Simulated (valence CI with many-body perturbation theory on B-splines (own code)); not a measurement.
E1 line list for Cn⁸⁺

Calculated by relativistic CI+MBPT: four valence electrons over a frozen Dirac-Fock core [Rn] 5f14, radial functions for each j: 7 s, 7 p, 8 d, 6 f, 4 g, 1 h, with the one-electron correlation potential Σ1 (screened to all orders), the two-electron term Σ2, the three-electron term Σ3, Breit, model QED; selected single and double excitations, second order for the rest, scaled by the run's own slope (own B-spline code, finite nucleus).

No measured spectrum was set against this ion. As an estimate, terms of the open shell hold to 2 to 4 % of their energy, and close levels can change places; different configurations can be misplaced against each other by 1,000 to 8,000 cm⁻¹. The list stops below the first excitations out of the core. The start configuration was taken from a lighter ion of the sequence.

Lines 201 to 250 of 503 in falling wavelength, among levels below 305460 cm⁻¹, chosen from the strongest by gf and those to the six lowest levels. Wavelengths and rates use the calculated energies, so an error of 2000 cm⁻¹ moves a line at 93.14 nm by 1.9 % and its rate by three times that or more. Electric multipoles are in the length gauge, E1 and E2 with the static RPA response of the core. Weak lines are less certain than strong ones. Lines between different terms over intervals too small for the method are left out, as are lines whose strength nearly cancels. The highest levels of a list are the least certain.

Levels are named by their leading jj configuration (3d3/2^4 stands for four electrons in 3d with j = 3/2), which in mixed levels can hold well under half, so a name can repeat and another be missing. Letters in brackets count levels of one name in rising energy.

```csv
λ vac (nm),Upper,Lower,A (s⁻¹),S (a.u.)
93.14,(6d3/2^2 6d5/2 7p1/2) J=5,(6d3/2^2 6d5/2 7s) J=4 [a],2.54e+08,1.12e+00
92.80,(6d3/2 6d5/2^2 7p1/2) J=4,(6d3/2 6d5/2^2 7s) J=4 [a],5.50e+08,1.95e+00
92.55,(6d3/2 6d5/2^2 7p1/2) J=3,(6d3/2 6d5/2^2 7s) J=4 [a],1.10e+09,3.00e+00
92.50,(6d3/2 6d5/2^2 7p1/2) J=3,(6d3/2^2 6d5/2 7s) J=2 [c],1.73e+07,4.73e-02
92.19,(6d3/2^2 6d5/2 7p1/2) J=1 [a],(6d3/2^2 6d5/2 7s) J=2 [a],5.22e+08,6.05e-01
91.94,(6d3/2^2 6d5/2 7p1/2) J=1 [b],(6d3/2^2 6d5/2 7s) J=2 [b],1.04e+08,1.20e-01
91.64,(6d3/2^2 6d5/2 7p1/2) J=3 [b],(6d5/2^4) J=2,8.90e+06,2.37e-02
91.51,(6d3/2^2 6d5/2 7p1/2) J=2 [c],(6d3/2^2 6d5/2 7s) J=3 [c],1.29e+09,2.44e+00
90.59,(6d3/2^2 6d5/2 7p1/2) J=2 [b],(6d3/2^2 6d5/2 7s) J=1 [a],2.36e+08,4.33e-01
90.41,(6d3/2^2 6d5/2 7p1/2) J=4 [a],(6d5/2^4) J=4,1.92e+07,6.30e-02
90.23,(6d3/2^3 7p1/2) J=2,(6d3/2 6d5/2^3) J=1 [a],6.98e+07,1.27e-01
89.88,(6d3/2^2 6d5/2 7p1/2) J=3 [c],(6d3/2^2 6d5/2 7s) J=3 [c],8.90e+08,2.23e+00
89.82,(6d3/2 6d5/2^2 7p1/2) J=5,(6d3/2 6d5/2^2 7s) J=5 [a],7.87e+08,3.10e+00
89.45,(6d3/2^2 6d5/2 7p1/2) J=1 [b],(6d5/2^4) J=2,1.01e+08,1.07e-01
89.08,(6d3/2^2 6d5/2 7p1/2) J=5,(6d5/2^4) J=4,5.53e+06,2.12e-02
88.94,(6d3/2^3 7p1/2) J=1,(6d3/2^3 7s) J=1,2.42e+08,2.52e-01
88.79,(6d3/2^2 6d5/2 7p1/2) J=4 [b],(6d3/2^2 6d5/2 7s) J=5,1.13e+09,3.53e+00
88.67,(6d3/2 6d5/2^2 7p1/2) J=5,(6d3/2 6d5/2^2 7s) J=4 [a],5.27e+07,2.00e-01
88.64,(6d3/2^2 6d5/2 7p1/2) J=3 [b],(6d3/2^2 6d5/2 7s) J=4 [a],9.58e+08,2.30e+00
86.89,(6d3/2^2 6d5/2 7p1/2) J=2 [b],(6d3/2^2 6d5/2 7s) J=2 [a],1.90e+08,3.08e-01
86.57,(6d3/2^2 6d5/2 7p1/2) J=4 [a],(6d3/2^2 6d5/2 7s) J=3 [a],2.03e+08,5.86e-01
86.34,(6d3/2^3 7p1/2) J=2,(6d3/2^2 6d5/2^2) J=2 [d],2.43e+07,3.86e-02
86.03,(6d3/2^2 6d5/2 7p1/2) J=4 [b],(6d3/2^2 6d5/2 7s) J=4 [a],1.59e+06,4.50e-03
85.42,(6d3/2^2 6d5/2 7p1/2) J=2 [c],(6d3/2^2 6d5/2 7s) J=1 [b],1.14e+06,1.75e-03
85.26,(6d3/2^2 6d5/2 7p1/2) J=3 [a],(6d3/2 6d5/2^3) J=2 [b],9.72e+06,2.08e-02
85.13,(6d3/2^2 6d5/2 7p1/2) J=1 [b],(6d3/2^2 6d5/2 7s) J=1 [a],4.24e+08,3.87e-01
84.96,(6d3/2^2 6d5/2 7p1/2) J=3 [b],(6d5/2^4) J=4,3.49e+07,7.39e-02
84.61,(6d3/2^2 6d5/2 7p1/2) J=2 [b],(6d3/2^2 6d5/2 7s) J=3 [a],6.05e+08,9.05e-01
83.99,(6d3/2^2 6d5/2 7p1/2) J=2 [c],(6d3/2^2 6d5/2 7s) J=3 [b],2.26e+07,3.30e-02
83.68,(6d3/2^2 6d5/2 7p1/2) J=3 [b],(6d3/2^2 6d5/2 7s) J=2 [a],5.72e+07,1.16e-01
83.64,(6d3/2^2 6d5/2 7p1/2) J=3 [a],(6d3/2 6d5/2^3) J=4 [b],4.15e+06,8.39e-03
83.62,(6d3/2^3 7p1/2) J=1,(6d3/2 6d5/2^3) J=1 [a],2.27e+07,1.97e-02
83.38,(6d3/2^2 6d5/2 7p1/2) J=3 [c],(6d3/2^2 6d5/2 7s) J=4 [b],2.32e+06,4.64e-03
83.02,(6d3/2 6d5/2^2 7p1/2) J=4,(6d3/2^2 6d5/2 7s) J=3 [c],5.21e+06,1.32e-02
82.61,(6d3/2^2 6d5/2 7p1/2) J=3 [c],(6d3/2^2 6d5/2 7s) J=3 [b],4.41e+07,8.59e-02
82.49,(6d3/2^2 6d5/2 7p1/2) J=2 [a],(6d3/2 6d5/2^3) J=3 [c],4.25e+06,5.88e-03
82.41,(6d3/2^2 6d5/2 7p1/2) J=3 [a],(6d3/2 6d5/2^3) J=3 [c],3.24e+06,6.26e-03
82.31,(6d3/2^2 6d5/2 7p1/2) J=1 [a],(6d3/2 6d5/2^3) J=2 [b],5.98e+06,4.94e-03
82.02,(6d3/2^2 6d5/2 7p1/2) J=2 [c],(6d3/2^2 6d5/2 7s) J=2 [b],3.31e+05,4.51e-04
81.85,(6d3/2^2 6d5/2 7p1/2) J=1 [b],(6d3/2^2 6d5/2 7s) J=2 [a],3.99e+08,3.24e-01
81.74,(6d3/2^2 6d5/2 7p1/2) J=2 [a],(6d3/2 6d5/2^3) J=1 [b],1.70e+06,2.29e-03
80.70,(6d3/2^2 6d5/2 7p1/2) J=3 [c],(6d3/2^2 6d5/2 7s) J=2 [b],5.04e+06,9.16e-03
80.26,(6d3/2^3 7p1/2) J=1,(6d3/2^2 6d5/2^2) J=2 [d],7.83e+07,5.99e-02
79.53,(6d3/2^2 6d5/2 7p1/2) J=1 [a],(6d3/2^2 6d5/2^2) J=0 [b],3.06e+06,2.28e-03
79.34,(6d3/2^2 6d5/2 7p1/2) J=4 [b],(6d3/2^2 6d5/2 7s) J=3 [a],5.04e+07,1.12e-01
78.95,(6d3/2^2 6d5/2 7p1/2) J=1 [a],(6d3/2 6d5/2^3) J=1 [b],1.78e+07,1.29e-02
78.78,(6d3/2^2 6d5/2 7p1/2) J=3 [c],(6d5/2^4) J=2,3.11e+06,5.25e-03
78.30,(6d3/2^2 6d5/2 7p1/2) J=4 [a],(6d3/2 6d5/2^3) J=4 [b],1.50e+07,3.19e-02
78.05,(6d3/2^2 6d5/2 7p1/2) J=2 [b],(6d3/2 6d5/2^3) J=2 [b],1.01e+07,1.19e-02
77.60,(6d3/2^2 6d5/2 7p1/2) J=0,(6d3/2 6d5/2^3) J=1 [b],1.40e+08,3.24e-02
```

Run time: the run behind this needed 3.5 min of wall time on one thread of Intel Xeon at 2.3 GHz. The host was shared with other jobs, which can slow a run.
